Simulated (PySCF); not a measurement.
C$_{3}$H$_{12}$AlN, charge +1, doublet, at a GFN2-xTB geometry (such geometries of metal compounds can be far from the true shape) (a state made from the parent by changing its charge; the spin is typed, not shown lowest).

Here is a job for PySCF.
```python
from pyscf import gto, scf, dft

mol = gto.M(
    atom='''
Al    0.712480    1.090169    0.916447
H     2.259694    0.825679    0.692636
H     0.184205    2.474168    0.331014
H     0.201268    0.753315    2.379016
C     0.260725    0.005916   -1.576641
N    -0.164116   -0.306283   -0.213466
C    -1.595996   -0.059358   -0.055509
C     0.192719   -1.671939    0.163492
H    -0.301767   -0.568991   -2.316603
H     1.324605   -0.210970   -1.693265
H     0.100699    1.073034   -1.772696
H    -1.909524   -0.324667    0.956317
H    -2.186610   -0.635253   -0.772432
H    -1.801596    1.006158   -0.214228
H    -0.304546   -2.406199   -0.474987
H     1.272659   -1.807027    0.077681
H    -0.097205   -1.855185    1.199950
''',
    basis='6-31g*',
    charge=1,
    spin=1,
    verbose=4,
)

mf = dft.UKS(mol)
mf.xc = 'b3lyp5'
mf.grids.atom_grid = (99, 590)
mf.grids.prune = None
mf.kernel()
```

Predict the number of basis functions from B3LYP5/6-31G* run with PySCF.

98

Estimate the nuclear repulsion energy that B3LYP5/6-31G* returns for this input.

255.7831 Eh

Predict the Mulliken (on the basis functions themselves) charges in atom order from B3LYP5/6-31G*.

Al1 0.46, H2 -0.01, H3 0.07, H4 -0.01, C5 -0.34, N6 -0.47, C7 -0.34, C8 -0.34, H9 0.23, H10 0.23, H11 0.21, H12 0.23, H13 0.23, H14 0.21, H15 0.21, H16 0.22, H17 0.22

These values belong to the state on which the SCF converged, which isn't shown to be the lowest.
